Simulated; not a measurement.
At+, 84 electrons, occupied as [Xe] 4f14 5d10 6p6 (not the ground configuration). All-electron calculation, Dirac Kohn-Sham, PBE, spin-unpolarised, spherical densities, finite nucleus; Fermi nuclear charge, rms radius 5.5391 fm. Program: a radial shooting solver on a logarithmic mesh with Libxc functionals.

Unscreened Slater integrals over Kohn-Sham orbitals (hartree). Large and small components are both included.

integral,value
"F0(6p3/2,6p3/2)",0.36182
"F2(6p3/2,6p3/2)",0.19683
"F0(6p3/2,6p1/2)",0.38171
"G2(6p3/2,6p1/2)",0.19998
"F0(6p3/2,5d5/2)",0.44661
"F2(6p3/2,5d5/2)",0.13869
"G1(6p3/2,5d5/2)",0.045848
"G3(6p3/2,5d5/2)",0.041275
"F0(6p3/2,5d3/2)",0.44833
"F2(6p3/2,5d3/2)",0.13434
"G1(6p3/2,5d3/2)",0.040815
"G3(6p3/2,5d3/2)",0.037822
"F0(6p1/2,6p1/2)",0.40668
"F0(6p1/2,5d5/2)",0.49434
"G3(6p1/2,5d5/2)",0.063037
"F0(6p1/2,5d3/2)",0.49665
"G1(6p1/2,5d3/2)",0.067840
"F0(5d5/2,5d5/2)",0.79728
"F2(5d5/2,5d5/2)",0.42038
"F4(5d5/2,5d5/2)",0.28310
"F0(5d5/2,5d3/2)",0.80978
"F2(5d5/2,5d3/2)",0.42662
"G2(5d5/2,5d3/2)",0.42577
"G4(5d5/2,5d3/2)",0.28690
"F0(5d3/2,5d3/2)",0.82301
"F2(5d3/2,5d3/2)",0.43405

Timing: the run behind this needed 0.18 s of wall time on one thread (processor not recorded).
